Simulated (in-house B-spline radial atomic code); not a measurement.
Spin-orbit splittings of orbital energies (j = l + 1/2 less j = l - 1/2) and ratios of mean radii (lower j over upper j) along the 20-electron series, configuration [Ar] 3d2. Computed with a B-spline radial code for spherical atoms: Dirac-Hartree-Fock, average of the configuration, finite nuclei.

| ion | Z | splitting of 3p (eV) | radius ratio of 3p | splitting of 2p (eV) | radius ratio of 2p | splitting of 3d (eV) | radius ratio of 3d |
| --- | --- | --- | --- | --- | --- | --- | --- |
| Re55+ | 75 | 367.86 | 0.93507 | 1463.6 | 0.88805 | 82.956 | 0.97732 |
| Os56+ | 76 | 392.28 | 0.93309 | 1556.53 | 0.88469 | 88.271 | 0.97665 |
| Ir57+ | 77 | 418.03 | 0.93106 | 1654.35 | 0.88125 | 93.841 | 0.97598 |
| Pt58+ | 78 | 445.17 | 0.92899 | 1757.26 | 0.87775 | 99.675 | 0.9753 |
| Au59+ | 79 | 473.76 | 0.92688 | 1865.5 | 0.87418 | 105.78 | 0.9746 |
| Hg60+ | 80 | 503.87 | 0.92472 | 1979.3 | 0.87054 | 112.17 | 0.9739 |
| Tl61+ | 81 | 535.58 | 0.92251 | 2098.94 | 0.86682 | 118.84 | 0.97319 |
| Pb62+ | 82 | 568.95 | 0.92025 | 2224.66 | 0.86303 | 125.82 | 0.97246 |
| Bi63+ | 83 | 604.07 | 0.91794 | 2356.76 | 0.85916 | 133.1 | 0.97173 |
| Po64+ | 84 | 641.01 | 0.91559 | 2495.51 | 0.85522 | 140.7 | 0.97098 |
| At65+ | 85 | 679.87 | 0.91318 | 2641.25 | 0.85119 | 148.62 | 0.97022 |
| Rn66+ | 86 | 720.72 | 0.91071 | 2794.23 | 0.84709 | 156.89 | 0.96946 |
| Fr67+ | 87 | 763.67 | 0.9082 | 2954.9 | 0.8429 | 165.49 | 0.96868 |
| Ra68+ | 88 | 808.81 | 0.90562 | 3123.54 | 0.83863 | 174.46 | 0.96789 |
| Ac69+ | 89 | 856.27 | 0.90299 | 3300.6 | 0.83426 | 183.79 | 0.96709 |
| Th70+ | 90 | 906.1 | 0.9003 | 3486.34 | 0.82982 | 193.5 | 0.96628 |
| Pa71+ | 91 | 958.5 | 0.89754 | 3681.38 | 0.82528 | 203.6 | 0.96546 |
| U72+ | 92 | 1013.49 | 0.89473 | 3885.88 | 0.82065 | 214.1 | 0.96463 |
| Np73+ | 93 | 1071.33 | 0.89184 | 4100.69 | 0.81591 | 225.01 | 0.96379 |
| Pu74+ | 94 | 1131.99 | 0.8889 | 4325.85 | 0.81109 | 236.34 | 0.96293 |

(1) With what power of Z does the column «splitting of 2p (eV)» change over this range?

Answers

(1) A fit of the logarithm of its size against log Z from Z = 75 to 94 has slope 4.80. An unscreened hydrogenic electron would give 4 at low Z; screening and relativity both raise the apparent power.

Cost: 20 timed runs behind this needed 0.36 to 0.84 s of wall time each (median 0.5 s), on one thread (processor not recorded).
